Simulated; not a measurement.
Reactions of `[F][GaH][SeH]`.

Program: an electronic-structure code. Geometries: PBE0-D4/def2-TZVP. ΔE: electronic, gas phase. CCSD(T)/CBS is the MP2 limit (def2-TZVPP, def2-QZVPP) plus CCSD(T) − MP2 in def2-TZVPP, frozen cores. This one scheme is used for every species. Functionals use def2-TZVPP. B3LYP here is the variant with VWN-RPA as its local correlation; programs differ in this. def2 core potentials past Kr. For Br, Ga, Ge, I, Se outer-core shells are correlated without core-valence functions, which leaves a few kJ/mol of doubt a bond. Scalar relativity is left out up to krypton. Each species was taken in one conformer, which may not be the lowest.

| reaction | B3LYP-D4 (eV) | r2SCAN-D4 (eV) | HF/CBS(def2) (eV) |
| --- | --- | --- | --- |
| `[F][GaH][SeH]` + `FB(Cl)Br` → `FB(Cl)[SeH]` + `[F][GaH][Br]` | -0.14 | -0.15 | -0.22 |
| `[F][GaH][SeH]` + `NBO` → `NB(O)[SeH]` + `[F][GaH2]` | 0.74 | 0.73 | 0.78 |
| `[F][GaH][SeH]` + `CC(C)N` → `CC(C)[NH][GaH][F]` + H₂Se | 0.60 | 0.63 | 0.74 |
| `[F][GaH][SeH]` + HBr → `[F][GaH][Br]` + H₂Se | -0.22 | -0.23 | -0.36 |
| `[F][GaH][SeH]` + `[CH3][AlH][OH]` → `[CH3][Al]([OH])[SeH]` + `[F][GaH2]` | -0.15 | -0.18 | -0.16 |
| `[F][GaH][SeH]` + `C=C(Cl)I` → `[F][GaH][I]` + `C=C(Cl)[SeH]` | -0.35 | -0.36 | -0.49 |
| `[F][GaH][SeH]` + `CC(C)NB(F)Cl` → `CC(C)[NH][GaH][F]` + `FB(Cl)[SeH]` | 1.39 | 1.35 | 1.58 |
| `[F][GaH][SeH]` + `[SiH3][AlH][CH2]CCl` → `Cl[CH2][GaH][SeH]` + `F[CH2][AlH][SiH3]` | 1.81 | 1.89 | 1.92 |
| `[F][GaH][SeH]` + `N[SiH](O)F` → `[GaH2][SeH]` + `N[Si](O)(F)F` | -0.67 | -0.71 | -0.78 |
| `[F][GaH][SeH]` + `[CH3][GeH3]` → `[CH3][GeH2][SeH]` + `[F][GaH2]` | 0.47 | 0.51 | 0.49 |

**Question.** Give the CCSD(T)/CBS values in the same order. (An estimate is asked.)

**Answer.** Computed: -0.14, 0.73, 0.57, -0.21, -0.18, -0.32, 1.29, 1.86, -0.73, 0.50 eV.

Largest T1 diagnostic: 0.014, for `[F][GaH2]`.

Wall times of runs on species here (2 to 15 atoms): PBE0-D4/def2-TZVPP single point (25 runs), 0.5 to 12 s each on 2 to 4 threads, plus one NVIDIA H100 GPU for 2 of the runs; PBE0-D4/def2-TZVP vibrational analysis (21 runs), 3.5 s to 2.8 min each on 2 to 4 threads. They ran on various AMD EPYC, Arm Neoverse and Intel Xeon processors (where recorded). Some hosts and some GPUs were shared with other jobs. The program was a development build.
